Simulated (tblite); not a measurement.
A geometry optimisation, step by step.

Species: C₄H₁₄GeOSi₂.
Numbering: `[SiH3:1][O:2][GeH2:3][SiH2:4][CH2:5][CH:6]1[CH2:7][CH2:8]1` (hydrogens: H9, H10, H11 on Si1; H12, H13 on Ge3; H14, H15 on Si4; H16, H17 on C5; H18 on C6; H19, H20 on C7; H21, H22 on C8)

Computed with GFN2-xTB (tblite), gas phase: L-BFGS steps from a force-field or distance-geometry start until the largest atomic force falls under 0.01 eV/Å. 4 of its 117 geometries are shown.

Step 0: E = -685.1358 eV, largest atomic force 2.584 eV/Å
```
atom  x, y, z in Å  |  force x, y, z in eV/Å
Si1     4.209    0.529    0.728   -0.355  -0.322  -1.060
O2      3.232   -0.076   -0.565    1.013   0.877   2.209
Ge3     1.576   -0.138    0.093   -1.222  -0.217  -0.494
Si4     0.144   -0.925   -1.558    0.862  -0.266  -0.312
C5     -1.596   -1.065   -0.866   -0.493   0.257  -0.461
C6     -2.128    0.327   -0.513   -0.404  -0.446   1.214
C7     -3.326    0.323    0.417    0.464   0.336   0.302
C8     -1.957    0.750    0.949   -0.621   0.069  -0.861
H9      4.130   -0.368    1.894   -0.062   0.070  -0.159
H10     3.745    1.881    1.107    0.020  -0.239  -0.081
H11     5.597    0.608    0.284   -0.163  -0.119  -0.262
H12     1.103    1.286    0.500    0.469  -0.273   0.267
H13     1.491   -1.080    1.325    0.327   0.434   0.020
H14     0.603   -2.264   -1.979   -0.119   0.080  -0.108
H15     0.155   -0.009   -2.698   -0.077  -0.014  -0.175
H16    -1.589   -1.752    0.010   -0.283   0.621  -0.551
H17    -2.243   -1.496   -1.657    0.177   0.066   0.550
H18    -2.129    1.139   -1.263    0.261  -0.863   0.353
H19    -4.032    1.168    0.279    0.192  -1.163   0.270
H20    -3.653   -0.672    0.796   -0.176   1.210  -0.558
H21    -1.860    1.846    1.100    0.290  -1.183   0.323
H22    -1.483    0.005    1.618   -0.101   1.086  -0.427
```

Step 39: E = -686.0515 eV, largest atomic force 0.128 eV/Å
```
atom  x, y, z in Å  |  force x, y, z in eV/Å
Si1     4.385    0.539    0.724   -0.021  -0.016  -0.047
O2      3.003    0.050    0.035    0.033  -0.037  -0.071
Ge3     1.260   -0.042    0.347   -0.003  -0.016  -0.026
Si4     0.166   -0.909   -1.561    0.105   0.014   0.036
C5     -1.661   -1.094   -1.032    0.042   0.081   0.042
C6     -2.197    0.238   -0.559   -0.027   0.023   0.027
C7     -3.326    0.300    0.424   -0.049  -0.021  -0.031
C8     -1.946    0.691    0.850    0.024   0.014  -0.030
H9      4.666   -0.281    1.900    0.002  -0.037   0.066
H10     4.294    1.947    1.112   -0.033   0.054   0.031
H11     5.389    0.352   -0.319   -0.033  -0.045  -0.079
H12     0.960    1.365    0.847    0.017   0.030   0.012
H13     1.185   -0.877    1.630    0.023   0.017   0.013
H14     0.713   -2.208   -1.978   -0.019   0.014   0.033
H15     0.240    0.002   -2.713    0.016   0.023   0.016
H16    -1.717   -1.809   -0.207   -0.083  -0.021  -0.075
H17    -2.288   -1.471   -1.844    0.105  -0.001   0.074
H18    -2.187    1.008   -1.322    0.014  -0.028  -0.004
H19    -4.058    1.084    0.313   -0.079  -0.018   0.005
H20    -3.724   -0.629    0.798   -0.057  -0.033   0.008
H21    -1.750    1.735    1.036    0.024   0.031  -0.003
H22    -1.418    0.028    1.520   -0.001  -0.027   0.003
```

Step 77: E = -686.1085 eV, largest atomic force 0.039 eV/Å
```
atom  x, y, z in Å  |  force x, y, z in eV/Å
Si1     4.473    0.431    0.554   -0.007  -0.004   0.000
O2      2.976   -0.006    0.130    0.023   0.013  -0.001
Ge3     1.270    0.050    0.592   -0.020   0.000  -0.007
Si4     0.260   -0.815   -1.343   -0.006   0.004  -0.017
C5     -1.620   -1.018   -1.068    0.022  -0.016   0.001
C6     -2.279    0.252   -0.587    0.014   0.001  -0.010
C7     -3.450    0.198    0.346   -0.009   0.001  -0.006
C8     -2.122    0.691    0.839   -0.012  -0.011   0.001
H9      4.903   -0.360    1.710    0.005   0.008  -0.005
H10     4.504    1.859    0.891    0.012  -0.011   0.001
H11     5.252    0.134   -0.647   -0.014  -0.004   0.008
H12     1.067    1.501    1.025    0.010   0.000   0.001
H13     1.238   -0.697    1.928    0.007  -0.008  -0.002
H14     0.826   -2.126   -1.702   -0.008   0.031   0.023
H15     0.490    0.100   -2.472   -0.011  -0.004   0.013
H16    -1.801   -1.812   -0.342    0.004  -0.005   0.021
H17    -2.087   -1.337   -2.001   -0.018   0.005   0.013
H18    -2.292    1.038   -1.332    0.005   0.009  -0.013
H19    -4.250    0.911    0.222   -0.013   0.010  -0.007
H20    -3.784   -0.771    0.687   -0.004  -0.005  -0.008
H21    -2.012    1.744    1.049    0.003  -0.020   0.008
H22    -1.574    0.054    1.519    0.017   0.004  -0.015
```

Step 116: E = -686.1132 eV, largest atomic force 0.010 eV/Å
```
atom  x, y, z in Å  |  force x, y, z in eV/Å
Si1     4.511    0.405    0.517   -0.005   0.002   0.008
O2      2.981    0.057    0.134    0.005   0.001   0.000
Ge3     1.281    0.091    0.622    0.002   0.002   0.002
Si4     0.270   -0.768   -1.315    0.001   0.001   0.006
C5     -1.601   -1.026   -1.030   -0.001   0.000  -0.002
C6     -2.284    0.245   -0.586    0.000  -0.001  -0.004
C7     -3.498    0.187    0.291    0.003  -0.001  -0.003
C8     -2.193    0.675    0.847    0.007  -0.001  -0.001
H9      4.932   -0.399    1.668   -0.001   0.000  -0.005
H10     4.638    1.830    0.841    0.000  -0.005  -0.003
H11     5.235    0.051   -0.702    0.003  -0.003  -0.002
H12     1.083    1.530    1.094   -0.007   0.000  -0.001
H13     1.277   -0.692    1.938    0.000   0.002   0.003
H14     0.880   -2.056   -1.677   -0.007   0.000  -0.003
H15     0.462    0.162   -2.438   -0.003   0.003   0.001
H16    -1.759   -1.800   -0.276    0.002   0.005  -0.001
H17    -2.065   -1.384   -1.950    0.001   0.000   0.003
H18    -2.261    1.031   -1.331   -0.001  -0.001  -0.003
H19    -4.289    0.905    0.133   -0.003  -0.004  -0.003
H20    -3.852   -0.784    0.605    0.000   0.001   0.002
H21    -2.092    1.726    1.073    0.000   0.000   0.002
H22    -1.669    0.032    1.541    0.005  -0.003   0.005
```

Task: Summarise the path.

Result: The energy falls by 94.30 kJ/mol from step 0 to step 116; nine tenths of that is first reached at step 27. It falls at every step. The largest force goes from 2.584 to 0.010 eV/Å. Among the bonds Si1–O2 changes most, from 1.730 to 1.616 Å; the atoms move by 0.541 Å rms after alignment.

Task: Follow the three bonds and two angles with the largest change from start to end.

Result: 
```json
{"step": "0", "E above end (kJ/mol)": "94.30", "largest force (eV/Å)": "2.584", "Si1–O2 (Å)": "1.730", "C7–H20 (Å)": "1.115", "C6–C8 (Å)": "1.531", "Si1–O2–Ge3 (°)": "105.1", "Si4–Ge3–H12 (°)": "108.0"}
{"step": "5", "E above end (kJ/mol)": "31.40", "largest force (eV/Å)": "0.578", "Si1–O2 (Å)": "1.646", "C7–H20 (Å)": "1.075", "C6–C8 (Å)": "1.494", "Si1–O2–Ge3 (°)": "114.7", "Si4–Ge3–H12 (°)": "114.5"}
{"step": "10", "E above end (kJ/mol)": "22.43", "largest force (eV/Å)": "0.375", "Si1–O2 (Å)": "1.617", "C7–H20 (Å)": "1.081", "C6–C8 (Å)": "1.503", "Si1–O2–Ge3 (°)": "118.9", "Si4–Ge3–H12 (°)": "118.3"}
{"step": "15", "E above end (kJ/mol)": "16.88", "largest force (eV/Å)": "0.188", "Si1–O2 (Å)": "1.627", "C7–H20 (Å)": "1.080", "C6–C8 (Å)": "1.496", "Si1–O2–Ge3 (°)": "120.5", "Si4–Ge3–H12 (°)": "120.2"}
{"step": "20", "E above end (kJ/mol)": "13.84", "largest force (eV/Å)": "0.299", "Si1–O2 (Å)": "1.625", "C7–H20 (Å)": "1.078", "C6–C8 (Å)": "1.502", "Si1–O2–Ge3 (°)": "125.1", "Si4–Ge3–H12 (°)": "119.8"}
{"step": "25", "E above end (kJ/mol)": "10.68", "largest force (eV/Å)": "0.202", "Si1–O2 (Å)": "1.619", "C7–H20 (Å)": "1.081", "C6–C8 (Å)": "1.498", "Si1–O2–Ge3 (°)": "130.8", "Si4–Ge3–H12 (°)": "119.0"}
{"step": "30", "E above end (kJ/mol)": "8.26", "largest force (eV/Å)": "0.142", "Si1–O2 (Å)": "1.624", "C7–H20 (Å)": "1.078", "C6–C8 (Å)": "1.500", "Si1–O2–Ge3 (°)": "135.9", "Si4–Ge3–H12 (°)": "119.1"}
{"step": "35", "E above end (kJ/mol)": "7.28", "largest force (eV/Å)": "0.208", "Si1–O2 (Å)": "1.619", "C7–H20 (Å)": "1.080", "C6–C8 (Å)": "1.498", "Si1–O2–Ge3 (°)": "139.6", "Si4–Ge3–H12 (°)": "120.0"}
{"step": "40", "E above end (kJ/mol)": "5.67", "largest force (eV/Å)": "0.142", "Si1–O2 (Å)": "1.619", "C7–H20 (Å)": "1.079", "C6–C8 (Å)": "1.500", "Si1–O2–Ge3 (°)": "140.6", "Si4–Ge3–H12 (°)": "120.9"}
{"step": "45", "E above end (kJ/mol)": "3.93", "largest force (eV/Å)": "0.150", "Si1–O2 (Å)": "1.621", "C7–H20 (Å)": "1.079", "C6–C8 (Å)": "1.499", "Si1–O2–Ge3 (°)": "138.1", "Si4–Ge3–H12 (°)": "121.6"}
{"step": "50", "E above end (kJ/mol)": "2.49", "largest force (eV/Å)": "0.075", "Si1–O2 (Å)": "1.620", "C7–H20 (Å)": "1.080", "C6–C8 (Å)": "1.498", "Si1–O2–Ge3 (°)": "137.6", "Si4–Ge3–H12 (°)": "122.5"}
{"step": "55", "E above end (kJ/mol)": "1.86", "largest force (eV/Å)": "0.068", "Si1–O2 (Å)": "1.617", "C7–H20 (Å)": "1.079", "C6–C8 (Å)": "1.500", "Si1–O2–Ge3 (°)": "140.4", "Si4–Ge3–H12 (°)": "123.0"}
{"step": "61", "E above end (kJ/mol)": "1.48", "largest force (eV/Å)": "0.055", "Si1–O2 (Å)": "1.616", "C7–H20 (Å)": "1.079", "C6–C8 (Å)": "1.500", "Si1–O2–Ge3 (°)": "140.9", "Si4–Ge3–H12 (°)": "122.7"}
{"step": "66", "E above end (kJ/mol)": "1.11", "largest force (eV/Å)": "0.072", "Si1–O2 (Å)": "1.618", "C7–H20 (Å)": "1.080", "C6–C8 (Å)": "1.499", "Si1–O2–Ge3 (°)": "141.3", "Si4–Ge3–H12 (°)": "121.9"}
{"step": "71", "E above end (kJ/mol)": "0.68", "largest force (eV/Å)": "0.044", "Si1–O2 (Å)": "1.615", "C7–H20 (Å)": "1.080", "C6–C8 (Å)": "1.500", "Si1–O2–Ge3 (°)": "145.2", "Si4–Ge3–H12 (°)": "121.6"}
{"step": "76", "E above end (kJ/mol)": "0.48", "largest force (eV/Å)": "0.044", "Si1–O2 (Å)": "1.617", "C7–H20 (Å)": "1.080", "C6–C8 (Å)": "1.499", "Si1–O2–Ge3 (°)": "144.5", "Si4–Ge3–H12 (°)": "121.7"}
{"step": "81", "E above end (kJ/mol)": "0.38", "largest force (eV/Å)": "0.035", "Si1–O2 (Å)": "1.616", "C7–H20 (Å)": "1.080", "C6–C8 (Å)": "1.499", "Si1–O2–Ge3 (°)": "145.3", "Si4–Ge3–H12 (°)": "122.0"}
{"step": "86", "E above end (kJ/mol)": "0.28", "largest force (eV/Å)": "0.021", "Si1–O2 (Å)": "1.616", "C7–H20 (Å)": "1.080", "C6–C8 (Å)": "1.499", "Si1–O2–Ge3 (°)": "146.0", "Si4–Ge3–H12 (°)": "122.0"}
{"step": "91", "E above end (kJ/mol)": "0.23", "largest force (eV/Å)": "0.022", "Si1–O2 (Å)": "1.616", "C7–H20 (Å)": "1.080", "C6–C8 (Å)": "1.499", "Si1–O2–Ge3 (°)": "146.6", "Si4–Ge3–H12 (°)": "122.1"}
{"step": "96", "E above end (kJ/mol)": "0.18", "largest force (eV/Å)": "0.021", "Si1–O2 (Å)": "1.616", "C7–H20 (Å)": "1.079", "C6–C8 (Å)": "1.499", "Si1–O2–Ge3 (°)": "146.7", "Si4–Ge3–H12 (°)": "122.4"}
{"step": "101", "E above end (kJ/mol)": "0.10", "largest force (eV/Å)": "0.017", "Si1–O2 (Å)": "1.616", "C7–H20 (Å)": "1.080", "C6–C8 (Å)": "1.499", "Si1–O2–Ge3 (°)": "147.0", "Si4–Ge3–H12 (°)": "123.2"}
{"step": "106", "E above end (kJ/mol)": "0.05", "largest force (eV/Å)": "0.014", "Si1–O2 (Å)": "1.616", "C7–H20 (Å)": "1.080", "C6–C8 (Å)": "1.499", "Si1–O2–Ge3 (°)": "147.1", "Si4–Ge3–H12 (°)": "123.2"}
{"step": "111", "E above end (kJ/mol)": "0.02", "largest force (eV/Å)": "0.018", "Si1–O2 (Å)": "1.615", "C7–H20 (Å)": "1.080", "C6–C8 (Å)": "1.499", "Si1–O2–Ge3 (°)": "147.2", "Si4–Ge3–H12 (°)": "123.1"}
{"step": "116", "E above end (kJ/mol)": "0.00", "largest force (eV/Å)": "0.010", "Si1–O2 (Å)": "1.616", "C7–H20 (Å)": "1.080", "C6–C8 (Å)": "1.499", "Si1–O2–Ge3 (°)": "147.2", "Si4–Ge3–H12 (°)": "122.9"}
```

What follows is the cost of the whole relaxation. Hardware: an Arm Neoverse V1 with one thread, no GPU, shared host with 64 logical CPUs at a one-minute load of 37. Cost: 1.3 s wall.
